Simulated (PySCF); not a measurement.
Species: C7H9O (doublet state).
Structure used (GFN2-xTB), in Å, numbered top down from 1:
```xyz
17
C7H9O angstrom
C      2.044    1.451    0.260
O      2.136    0.063    0.052
C      1.083   -0.458   -0.721
C     -0.238   -0.500   -0.044
C     -0.481   -0.491    1.354
C     -1.831   -0.567    1.544
C     -2.473   -0.624    0.238
C     -1.501   -0.588   -0.712
H      2.051    1.993   -0.695
H      2.919    1.733    0.841
H      1.134    1.719    0.809
H      0.993    0.093   -1.674
H      1.388   -1.486   -0.967
H      0.282   -0.444    2.108
H     -2.354   -0.589    2.482
H     -3.534   -0.685    0.084
H     -1.627   -0.610   -1.778
```

The hyperfine couplings belong to this conformer and change with its torsions.

Identity: `COC[C]1C=CC=C1` [radical].

The calculation used UKS B3LYP, pcH-1 on C H O, non-relativistic, mean-field spin-orbit, GIAO in PySCF 2.14.0. Geometry: GFN2-xTB, one conformer, isolated molecule. Couplings are sensitive to structure, and on GFN2-xTB geometries they can be far from those on DFT ones. Stability of the SCF solution: not tested.

Principal values of hyperfine tensors in MHz (contact and dipolar terms together), for some of the nuclei:

```
atom  isotope      A1      A2      A3
 H13       1H   91.75   95.19  102.25
  C4      13C    0.80    2.00  141.62
 H12       1H   40.15   40.45   49.82
 H15       1H  -39.36  -26.36   -7.57
  C8      13C  -29.06  -21.06  -20.60
  C6      13C   -8.42   -6.73   77.13
  C3      13C  -22.34  -20.15  -18.13
 H16       1H  -32.62  -22.24   -5.36
```

Q: Split each tensor into its isotropic and traceless parts, and turn a_iso into mT with g = 2.0026.

A: a_iso = (A1 + A2 + A3)/3, Ti = Ai − a_iso; 1 mT corresponds to 28.028 MHz.

```
atom  a_iso (MHz)  a_iso (mT)      T1      T2     T3
 H13        96.40       3.439   -4.65   -1.20   5.85
  C4        48.14       1.718  -47.33  -46.14  93.48
 H12        43.47       1.551   -3.32   -3.03   6.35
 H15       -24.43      -0.872  -14.93   -1.93  16.86
  C8       -23.57      -0.841   -5.49    2.51   2.97
  C6        20.66       0.737  -29.08  -27.39  56.47
  C3       -20.21      -0.721   -2.13    0.06   2.08
 H16       -20.07      -0.716  -12.55   -2.17  14.71
```

Q: What spin density at the nucleus of H12 lies behind its contact coupling (g_N = 5.58569)?

A: a_FC = 800.24 MHz bohr³ × g_N × ρ(0)/(2S). With a_FC = 43.47 MHz and 2S = 1, ρ(0) = 0.009726 bohr⁻³. In magnitude that is 3.1 % of the 1/π = 0.318 of a free hydrogen atom.

Q: C5 (13C, g_N = 1.40482) isn't in the table. Its spin density at the nucleus is -0.02547 bohr⁻³. What is its contact coupling?

A: By the same relation, a_FC = -28.6 MHz. Its full tensor has the principal values -41.12, -22.67, -22.13 MHz.

Q: Which nucleus of the table has the largest anisotropic coupling, and what is its form?

A: C4: -47.3, -46.1, 93.5 MHz, axial, in the ratio −1:−1:+2, the form that spin in one p orbital centred on that nucleus gives.

Q: What first-order splitting does C4 cause when the field lies along A1, A2 or A3 of its tensor (g taken as isotropic, no quadrupole term)?

A: 2 lines (I = 1/2), spaced by |A_i|/(g × 13.996): 0.03, 0.07, 5.05 mT along the axes of A1, A2 and A3.

The run took 77 s (with the writing of density and orbital grids) on Arm Neoverse V1, one thread (shared host), and the process peaked at 1.0 GiB of memory.
